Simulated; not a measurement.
`[SiH3][SbH2]` + `BOCF` → `FCOB[SiH3]` + `[SbH3]` at 700 K and 1 bar (formal exchange of groups at the Si–Sb bond).

Isolated molecules relaxed with PBE0-D4/def2-TZVP; ΔE leaves out vibrations. CBS: MP2 limit from def2 TZ/QZ plus the TZ coupled-cluster correction, frozen cores. Elements past krypton have def2 core potentials. For Sb outer-core shells are correlated without core-valence functions, which leaves a few kJ/mol of doubt a bond. One conformer a species, not always the lowest.

```csv
species,CCSD(T)/CBS energy (Eh),H − E (kJ/mol),S (J/(mol·K))
`[SiH3][SbH2]`,-532.08095,155.2,388.5
`BOCF`,-240.23545,203.0,367.0
`FCOB[SiH3]`,-530.50561,271.8,471.7
`[SbH3]`,-241.78682,81.5,275.4
```

H − E and S are ideal-gas, rigid-rotor, harmonic terms from PBE0-D4/def2-TZVP, for one conformer and one mirror image of each species. 1 Eh = 2625.50 kJ/mol, R = 8.31446 J/(mol·K).

**Question.** By hand: ΔE, ΔH, ΔS and ΔG.

**Answer.** ΔE = (-530.50561) + (-241.78682) − (-532.08095) − (-240.23545) = 0.02397 Eh = 62.9 kJ/mol. Δ(H − E) = 271.8 + 81.5 − 155.2 − 203.0 = -4.9, so ΔH = 58.0 kJ/mol. ΔS = 471.7 + 275.4 − 388.5 − 367.0 = -8.4 J/(mol·K). ΔG = 58.0 − 700 × (-8.4)/1000 = 63.9 kJ/mol.

**Question.** By hand: the equilibrium constant, and the temperature at which ΔG would vanish if ΔH and ΔS stayed fixed.

**Answer.** log₁₀ K = −ΔG/(RT ln 10) = -4.8. ΔH and −TΔS have one sign here, so there is no such temperature.

The number of gas molecules stays the same, so ΔS is small and ΔH decides. A doubt of 5 kJ/mol in ΔE shifts log₁₀ K by 0.4 here. Other conformers and mirror images would add mixing entropy, several J/(mol·K) or more a flexible species. Modes under 60 cm⁻¹, often nearly free rotors, make the harmonic entropy too high. These are equilibria of isolated gas molecules and say nothing of rates. Largest T1 diagnostic: 0.014 (customary marks: 0.02 for closed shells, 0.045 for open ones).

ΔS is within the doubt of such terms, so its sign, and with it that verdict, could turn.

Wall times of runs on species here (4 to 11 atoms): PBE0-D4/def2-TZVP relaxation (4 runs), 1.9 to 61 s each; PBE0-D4/def2-TZVP vibrational analysis (4 runs), 3.5 s to 2.7 min each. They ran on 2 to 4 threads of Arm Neoverse V1 or virtual AMD Turin (where recorded). Some hosts were shared, so the times are rough. The program was a development build.
